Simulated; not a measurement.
Computed with an electronic-structure code on PBE0-D4/def2-TZVP structures; ΔE is electronic, products minus reactants. CBS: MP2 limit from def2 TZ/QZ plus the TZ coupled-cluster correction, frozen cores. DFT in def2-TZVPP. B3LYP here is the variant with VWN-RPA as its local correlation; programs differ in this. One conformer a species, not always the lowest. Close contacts that the SMILES don't draw, and that count in the energies: O···B 1.73 Å in `BC(=O)CO`.

`BC(=O)CO` + `FC1N[SiH2]1` → `BN1[SiH2]C1F` + `O=CCO`  (ligand exchange at a B–C bond)

`BC(=O)CO`:

```xyz
10

B     0.849   -0.090    0.865
C     0.490    0.884   -0.356
O     0.856    1.913   -0.848
C    -0.677   -0.001   -0.833
O    -0.418   -1.042    0.168
H     1.847   -0.752    0.816
H     0.462    0.241    1.956
H    -1.664    0.444   -0.699
H    -0.579   -0.435   -1.829
H    -1.166   -1.163    0.760
```

`FC1N[SiH2]1`:

Z-matrix (Å, degrees):
```
C
N 1 1.422
Si 1 1.850 2 61.2
F 1 1.380 2 114.9 3 116.1
H 1 1.091 2 118.4 3 -114.4
H 2 1.006 1 124.7 3 143.5
H 3 1.478 1 123.7 2 97.3
H 3 1.483 1 120.1 2 -105.1
```

`BN1[SiH2]C1F`:

Z-matrix (Å, degrees):
```
Si
N 1 1.724
C 1 1.853 2 47.5
H 1 1.479 2 118.0 3 -110.4
H 1 1.477 2 117.7 3 105.9
B 2 1.397 1 156.2 3 177.3
F 3 1.370 1 120.1 2 103.1
H 3 1.089 1 126.2 2 -103.0
H 6 1.197 2 118.7 1 2.7
H 6 1.197 2 119.2 1 -176.9
```

`O=CCO`:

Z-matrix (Å, degrees):
```
C
C 1 1.497
O 1 1.387 2 112.2
H 1 1.102 2 107.6 3 -123.1
H 1 1.102 2 107.5 3 123.1
O 2 1.203 1 121.7 3 -0.0
H 2 1.108 1 116.7 3 180.0
H 3 0.969 1 105.9 2 0.1
```

```csv
level,ΔE (kJ/mol),difference from CCSD(T)/CBS
PBE-D4,-117.8,10.9
r2SCAN-D4,-123.7,5.0
ωB97X-V,-124.5,4.2
PBE,-117.8,10.9
r2SCAN,-123.6,5.1
PBE0,-121.7,7.0
B3LYP,-134.6,-5.9
HF/def2-TZVPP,-157.3,-28.6
SCS-MP2/def2-TZVPP,-133.4,-4.7
CCSD/def2-TZVPP,-132.3,-3.6
HF/def2-QZVPP,-157.9,-29.2
MP2/def2-QZVPP,-130.4,-1.7
SCS-MP2/def2-QZVPP,-133.5,-4.8
HF/CBS(def2),-158.0,-29.3
MP2/CBS(def2),-130.0,-1.3
CCSD/CBS(def2),-131.9,-3.2
CCSD(T)/CBS,-128.7,0
```

Largest T1 diagnostic among the species: 0.014.

From PBE to PBE0 (25 % exact exchange), in def2-TZVPP and without D4, ΔE moves by −3.9 kJ/mol. In def2-TZVPP, CCSD(T) changes the Hartree–Fock value by +28.2 kJ/mol (the triples alone add +3.2 kJ/mol) and MP2 changes it by +26.8 kJ/mol.

CCSD(T)/CBS has its own doubt, a few kJ/mol and more with outer-core shells, so smaller differences from it don't rank the levels.

Wall times of runs on species here (8 to 10 atoms): PBE-D4/def2-TZVPP single point (4 runs), 1.9 to 3.6 s each on 2 to 4 threads; PBE0-D4/def2-TZVPP single point (4 runs), 1.9 to 3.9 s each on 2 to 4 threads; wB97X-V/def2-TZVPP single point (4 runs), 6 to 12 s each on 2 to 4 threads; MP2/def2-QZVPP single point (4 runs), 15 to 35 s each on 2 to 4 threads; CCSD(T)/def2-TZVPP single point (4 runs), 51 s to 3.3 min each on 2 to 4 threads; PBE0-D4/def2-TZVP vibrational analysis (3 runs), 70 s to 3.2 min each on 2 threads. They ran on Arm Neoverse V1 or Arm Neoverse V2. The hosts were shared, so the times are rough. The program was a development build.
